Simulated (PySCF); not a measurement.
# NMR parameters of TiMe(NMe2)3

TiMe(NMe2)3, C7H21N3Ti.

Geometry (Å), atoms numbered from 1 in this order:
```xyz
32

Ti   -0.001   -0.008    0.349
C     0.031   -0.067    2.462
H     0.170    0.944    2.884
H     0.857   -0.703    2.828
H    -0.914   -0.474    2.863
N     1.766   -0.088   -0.283
C     2.618    0.920    0.291
C     2.424   -0.997   -1.174
H     3.430    0.486    0.908
H     2.037    1.590    0.950
H     3.092    1.555   -0.484
H     1.706   -1.728   -1.574
H     2.880   -0.469   -2.036
H     3.240   -1.557   -0.673
N    -0.811    1.592   -0.213
C    -2.109    1.797    0.373
C    -0.358    2.653   -1.063
H    -2.142    2.692    1.027
H    -2.395    0.932    0.998
H    -2.900    1.917   -0.395
H     0.637    2.418   -1.470
H    -1.042    2.811   -1.922
H    -0.290    3.620   -0.525
N    -0.979   -1.483   -0.284
C    -0.501   -2.742    0.222
C    -2.135   -1.572   -1.127
H    -1.254   -3.260    0.849
H     0.393   -2.592    0.854
H    -0.211   -3.437   -0.593
H    -2.431   -0.573   -1.477
H    -1.944   -2.198   -2.022
H    -3.002   -2.023   -0.601
```

GIAO calculations in PySCF 2.14.0 with density-fitted response routines on the PBE0-D3(BJ)/def2-SVP structure: isolated species, non-relativistic, equivalent atoms averaged; basis pcSseg-1 (pcSseg-2 on Ti).

Q: Give the isotropic shieldings (ppm) with B3LYP, PBE, PBE0.

A: 
| atoms | environment | B3LYP | PBE | PBE0 |
| --- | --- | --- | --- | --- |
| Ti1 | Ti bonded to C, 3 N | -882 | -903 | -826 |
| N6/N15/N24 | nitrogen bonded to 2 C, Ti | 3.2 | 13.9 | 16.0 |
| C7/C8/C16/C17/C25/C26 | carbon bonded to N, 3 H | 136.9 | 137.0 | 142.9 |
| C2 | carbon bonded to Ti, 3 H | 147.9 | 150.4 | 153.8 |
| H9/H10/H11/H12/H13/H14/H18/H19/H20/H21/H22/H23/H27/H28/H29/H30/H31/H32 | hydrogen on a carbon bonded to N | 28.33 | 28.09 | 28.25 |
| H3/H4/H5 | hydrogen on a carbon bonded to Ti | 31.38 | 31.09 | 31.27 |
| HOMO–LUMO gap (eV) | – | 5.25 | 3.47 | 5.72 |

Q: And the chemical shifts, against references computed in the same way?

A: 
```
                                                                 atoms  nucleus, reference  B3LYP    PBE   PBE0
                                                                   Ti1         ⁴⁹Ti, TiCl4   -120    -85   -114
                                                            N6/N15/N24            ¹⁵N, NH3  260.3  251.2  249.7
                                                 C7/C8/C16/C17/C25/C26            ¹³C, TMS   42.3   43.1   41.5
                                                                    C2            ¹³C, TMS   31.3   29.6   30.6
H9/H10/H11/H12/H13/H14/H18/H19/H20/H21/H22/H23/H27/H28/H29/H30/H31/H32             ¹H, TMS   3.05   3.11   3.02
```

Q: Which part of the shielding of Ti1 depends on the functional?

A: Diamagnetic: B3LYP 1617, PBE 1619, PBE0 1616 ppm; paramagnetic: B3LYP -2499, PBE -2521, PBE0 -2442 ppm. The diamagnetic part, set mainly by inner electrons, hardly moves; the paramagnetic part goes with low-lying magnetically allowed excitations and carries the spread.

The averaged H atoms aren't alike in the static structure (σ from 27 to 29 ppm); the average presumes fast exchange among these sites. Experimental scales use liquid or dissolved standards, which lie at an offset from isolated NH3 (liquid NH3: subtract about 20 ppm). Unscaled 15N shifts of sp2 nitrogen often come out too high even then, by a few to some tens of ppm.

Wall-clock times with 32 atoms in the input: B3LYP/pcSseg-1 Ti:pcSseg-2 NMR shielding, 70 s; PBE/pcSseg-1 Ti:pcSseg-2 NMR shielding, 84 s; PBE0/pcSseg-1 Ti:pcSseg-2 NMR shielding, 93 s. They ran on 2 threads of Intel Xeon 6975P-C. The times give a sense of scale, and aren't a controlled comparison. The hosts were shared, so the times are rough.
